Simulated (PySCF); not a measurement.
# Nuclear repulsion and electron count by hand

System: C₂H₂Cl (SMILES C=[C]Cl), doublet, geometry from GFN2-xTB. Level: DF-M062X/def2-TZVPD run with PySCF. Sums are taken with unrounded values, so a last digit can differ.

Coordinates (Å):

```
atom         x         y         z
----  --------  --------  --------
C1     0.10211   0.67521   0.00485
C2     1.34731   1.04507   0.01187
Cl3   -0.73486  -0.75124  -0.00768
H4     2.19266   0.35807   0.01042
H5     1.60346   2.09129   0.01975
```

### Question
Work out the nuclear repulsion energy and the numbers of alpha and beta electrons.

### Answer
In atomic units each pair adds Z_i Z_j / r_ij, with r in bohr (1 bohr = 0.529177 Å).
| pair | r (Å) | r (bohr) | Z_i Z_j | term (Eh) |
|---|---|---|---|---|
| C1-C2 | 1.2990 | 2.4547 | 36 | 14.6654 |
| C1-Cl3 | 1.6539 | 3.1254 | 102 | 32.6354 |
| C1-H4 | 2.1145 | 3.9958 | 6 | 1.5016 |
| C1-H5 | 2.0639 | 3.9002 | 6 | 1.5384 |
| C2-Cl3 | 2.7500 | 5.1968 | 102 | 19.6276 |
| C2-H4 | 1.0893 | 2.0585 | 6 | 2.9148 |
| C2-H5 | 1.0771 | 2.0355 | 6 | 2.9477 |
| Cl3-H4 | 3.1307 | 5.9162 | 17 | 2.8735 |
| Cl3-H5 | 3.6808 | 6.9558 | 17 | 2.4440 |
| H4-H5 | 1.8307 | 3.4594 | 1 | 0.2891 |
The sum is 81.4374 Eh; PySCF gives 81.4374 Eh. The atomic numbers add up to 31, so at charge +0 there are 31 electrons; multiplicity 2 means 1 unpaired, so 16 alpha and 15 beta.
